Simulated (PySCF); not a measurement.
Input for PySCF:
```python
from pyscf import gto, scf, dft

mol = gto.M(
    atom='''
C    -2.639765   -0.718906   -0.360729
C    -1.401154   -1.136090   -0.076516
Si   -0.028848   -0.055903    0.567484
O     1.465022   -0.421229   -0.002092
C     2.072507   -1.666935   -0.136606
O    -0.185854    1.545673    0.418576
C     0.273002    2.389398   -0.610264
H    -2.889013    0.328232   -0.379911
H    -3.432627   -1.405068   -0.611172
H    -1.227160   -2.206547   -0.039358
H     2.156730   -2.166473    0.832109
H     3.071558   -1.509242   -0.545512
H     1.504797   -2.310045   -0.813671
H     0.288661    3.406775   -0.218578
H     1.275580    2.105418   -0.930995
H    -0.405530    2.339240   -1.464878
''',
    basis='def2-svp',
    charge=0,
    spin=1,
    verbose=4,
)

mf = dft.UKS(mol)
mf.xc = 'blyp'
mf = mf.density_fit(auxbasis='def2-universal-jkfit')
mf.kernel()
```

**Question.** What does this run give for the Mulliken (on the basis functions themselves) charges in atom order, HOMO energy, nuclear repulsion energy, number of basis functions, <S^2>, dipole moment?

**Answer.** 
```yaml
Mulliken (on the basis functions themselves) charges in atom order: C1 0.02, C2 -0.16, Si3 0.49, O4 -0.41, C5 0.24, O6 -0.40, C7 0.24, H8 0.00, H9 0.00, H10 0.00, H11 0.00, H12 0.00, H13 -0.01, H14 0.00, H15 0.00, H16 0.00
HOMO energy: -3.52 eV
nuclear_repulsion_energy: 376.3066 Eh
number_of_basis_functions: 147
"<S^2>": 0.753
dipole_moment: 1.61 D
```

These values belong to the state on which the SCF converged, which isn't shown to be the lowest.

**Question.** Roughly what does it cost on one core?

**Answer.** roughly 29 core-seconds.
